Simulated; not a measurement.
The multiplicity was assumed; other spin states weren't computed. The geometry has D3h symmetry (within 0.05 Å) and had no frequency check at the DFT level, so a distortion to lower symmetry isn't ruled out.

Species: C9Fe2O9 with the pieces (SMILES) [C-]#[O+] (charge 0, multiplicity 1).

The numbers are results of an electronic-structure code with PBE-D3(BJ)/def2-SVP, not measurements. No frequencies were computed at this level.

Input:
```yaml
crystal:
  periodic: [false, false, false]
  atoms:
    - { symbol: Fe, position_ang: [0.0009, 0.0012, 1.2765] }
    - { symbol: Fe, position_ang: [-0.0017, -0.0001, -1.2768] }
    - { symbol: C, position_ang: [1.5432, -0.0021, -0.0066] }
    - { symbol: O, position_ang: [2.7076, -0.0036, -0.0073] }
    - { symbol: C, position_ang: [0.7725, 1.3308, 2.1943] }
    - { symbol: O, position_ang: [1.2303, 2.12, 2.8747] }
    - { symbol: C, position_ang: [0.7676, 1.329, -2.1971] }
    - { symbol: O, position_ang: [1.2275, 2.1158, -2.879] }
    - { symbol: C, position_ang: [-0.7704, 1.3375, 0.0055] }
    - { symbol: O, position_ang: [-1.3522, 2.3458, 0.0052] }
    - { symbol: C, position_ang: [-1.5326, 0.0031, 2.1994] }
    - { symbol: O, position_ang: [-2.4427, 0.0046, 2.8829] }
    - { symbol: C, position_ang: [-1.5428, 0.0027, -2.1886] }
    - { symbol: O, position_ang: [-2.4529, -0.0008, -2.8724] }
    - { symbol: C, position_ang: [-0.7731, -1.3351, 0.0005] }
    - { symbol: O, position_ang: [-1.3562, -2.3424, 0.0018] }
    - { symbol: C, position_ang: [0.7717, -1.3337, 2.1892] }
    - { symbol: O, position_ang: [1.2198, -2.1237, 2.8761] }
    - { symbol: C, position_ang: [0.7648, -1.3288, -2.1992] }
    - { symbol: O, position_ang: [1.2189, -2.1201, -2.8792] }
basis:
  gaussian: { orbitals: def2-svp }
hamiltonian:
  xc: pbe
  dispersion: d3bj
relax:
  max_steps: 150
```

Output:

```
Functional definition: PBE
3469 factors; their error is unknown
mean field evaluation 1: about -96443.4825 eV, gradient 1.2e2 eV
mean field evaluation 2: about -95842.8810 eV, gradient 4.5e2 eV
mean field evaluation 4: about -96360.7428 eV, gradient 2.8e2 eV
mean field evaluation 8: about -96466.2822 eV, gradient 1.2e-1 eV
mean field -96466.28221729 eV, -3545.0704842910 hartree, gradient 8.7e-6 eV, S^2 0.000000; 0 other end points of the search recorded, 0 dependent functions left out
reference -96466.28229386 eV, -3545.0704871048 hartree; 89, 89 occupied and 225, 225 virtual orbitals, 3469 factors
relax step   1: F+E_penalty+E_count = -96467.22819375 eV  Δ(F+E_penalty+E_count) = +0.000e0 eV  max|allowed force component| = 1.819e0 eV/Å  Δτ_max = 0.0000 Å  (55 SCF iters, accepted)
these checks for a lower state are left out or cut short: starts, cluster_reference, orbital_swaps, neighbouring_geometries, increment
3469 factors; their error is unknown
mean field evaluation 16: about -96466.4619 eV, gradient 1.9e-4 eV
mean field -96466.46191218 eV, -3545.0770879561 hartree, gradient 1.7e-5 eV, S^2 0.000000; 0 other end points of the search recorded, 0 dependent functions left out
reference -96466.46198753 eV, -3545.0770907252 hartree; 89, 89 occupied and 225, 225 virtual orbitals, 3469 factors
relax step   2: F+E_penalty+E_count = -96467.40449337 eV  Δ(F+E_penalty+E_count) = -1.763e-1 eV  max|allowed force component| = 3.891e-1 eV/Å  Δτ_max = 0.0321 Å  (40 SCF iters, accepted)
these checks for a lower state are left out or cut short: starts, cluster_reference, orbital_swaps, neighbouring_geometries, increment
3469 factors; their error is unknown
mean field -96466.47192063 eV, -3545.0774557600 hartree, gradient 7.6e-6 eV, S^2 0.000000; 0 other end points of the search recorded, 0 dependent functions left out
reference -96466.47199581 eV, -3545.0774585227 hartree; 89, 89 occupied and 225, 225 virtual orbitals, 3469 factors
relax step   3: F+E_penalty+E_count = -96467.41332677 eV  Δ(F+E_penalty+E_count) = -8.833e-3 eV  max|allowed force component| = 2.471e-1 eV/Å  Δτ_max = 0.0146 Å  (39 SCF iters, accepted)
these checks for a lower state are left out or cut short: starts, cluster_reference, orbital_swaps, neighbouring_geometries, increment
3469 factors; their error is unknown
mean field evaluation 32: about -96466.4791 eV, gradient 1.8e-5 eV
mean field -96466.47912676 eV, -3545.0777205802 hartree, gradient 1.8e-5 eV, S^2 0.000000; 0 other end points of the search recorded, 0 dependent functions left out
reference -96466.47920182 eV, -3545.0777233387 hartree; 89, 89 occupied and 225, 225 virtual orbitals, 3469 factors
relax step   4: F+E_penalty+E_count = -96467.41992283 eV  Δ(F+E_penalty+E_count) = -6.596e-3 eV  max|allowed force component| = 6.241e-2 eV/Å  Δτ_max = 0.0307 Å  (38 SCF iters, accepted)
these checks for a lower state are left out or cut short: starts, cluster_reference, orbital_swaps, neighbouring_geometries, increment
3469 factors; their error is unknown
mean field -96466.47962449 eV, -3545.0777388717 hartree, gradient 9.6e-6 eV, S^2 0.000000; 0 other end points of the search recorded, 0 dependent functions left out
reference -96466.47969958 eV, -3545.0777416312 hartree; 89, 89 occupied and 225, 225 virtual orbitals, 3469 factors
relax step   5: F+E_penalty+E_count = -96467.42117914 eV  Δ(F+E_penalty+E_count) = -1.256e-3 eV  max|allowed force component| = 4.116e-2 eV/Å  Δτ_max = 0.0173 Å  (38 SCF iters, accepted)
these checks for a lower state are left out or cut short: starts, cluster_reference, orbital_swaps, neighbouring_geometries, increment
3469 factors; their error is unknown
mean field -96466.47953409 eV, -3545.0777355494 hartree, gradient 2.6e-5 eV, S^2 0.000000; 0 other end points of the search recorded, 0 dependent functions left out
reference -96466.47960920 eV, -3545.0777383099 hartree; 89, 89 occupied and 225, 225 virtual orbitals, 3469 factors
relax step   6: F+E_penalty+E_count = -96467.42165150 eV  Δ(F+E_penalty+E_count) = -4.724e-4 eV  max|allowed force component| = 4.073e-3 eV/Å  Δτ_max = 0.0116 Å  (39 SCF iters, accepted)
3469 factors; their error is unknown
mean field -96466.47953409 eV, -3545.0777355494 hartree, gradient 2.6e-5 eV, S^2 0.000000; 1 other end points of the search recorded, 0 dependent functions left out
reference -96466.47960920 eV, -3545.0777383099 hartree; 89, 89 occupied and 225, 225 virtual orbitals, 3469 factors
Total energy: -96467.42172661 eV, -3545.1123604861 hartree
Atom 0 at     0.001877     0.000061     1.249936 Å, force     0.000150    -0.000793     0.000633 eV/Å
Atom 1 at    -0.001859    -0.000018    -1.249972 Å, force    -0.000227    -0.000462    -0.001119 eV/Å
Atom 2 at     1.555021    -0.002216    -0.002734 Å, force    -0.004073     0.000570     0.000366 eV/Å
Atom 3 at     2.730409    -0.003819    -0.004315 Å, force     0.001531    -0.000200    -0.000146 eV/Å
Atom 4 at     0.784083     1.347085     2.172312 Å, force    -0.000240    -0.000099    -0.001574 eV/Å
Atom 5 at     1.266166     2.176720     2.816863 Å, force     0.000187     0.000523    -0.000285 eV/Å
Atom 6 at     0.776664     1.347580    -2.174666 Å, force    -0.000195    -0.000206     0.001678 eV/Å
Atom 7 at     1.255989     2.177728    -2.820611 Å, force     0.000422     0.000275     0.000278 eV/Å
Atom 8 at    -0.775637     1.347762     0.001547 Å, force     0.002085    -0.003028    -0.000010 eV/Å
Atom 9 at    -1.361853     2.366531     0.002229 Å, force    -0.000874     0.001232    -0.000062 eV/Å
Atom 10 at    -1.553561     0.001990     2.176021 Å, force     0.000172     0.000118    -0.001283 eV/Å
Atom 11 at    -2.511556     0.003077     2.822856 Å, force    -0.000524     0.000107    -0.000522 eV/Å
Atom 12 at    -1.560400     0.002151    -2.170930 Å, force     0.000061     0.000035     0.001487 eV/Å
Atom 13 at    -2.520513     0.003387    -2.814612 Å, force    -0.000457     0.000055     0.000452 eV/Å
Atom 14 at    -0.779350    -1.345634     0.001116 Å, force     0.001893     0.003748     0.000209 eV/Å
Atom 15 at    -1.368468    -2.362728     0.002078 Å, force    -0.000548    -0.001203    -0.000120 eV/Å
Atom 16 at     0.779986    -1.349421     2.172218 Å, force     0.000065    -0.000009    -0.001128 eV/Å
Atom 17 at     1.259338    -2.180545     2.816887 Å, force     0.000341    -0.000531    -0.000532 eV/Å
Atom 18 at     0.773249    -1.349286    -2.175020 Å, force    -0.000029     0.000323     0.001112 eV/Å
Atom 19 at     1.250615    -2.180304    -2.821302 Å, force     0.000261    -0.000454     0.000569 eV/Å
Dipole moment:    -0.000020    -0.000027    -0.000071 e Å
```

Cost: very roughly 5 core-minutes.
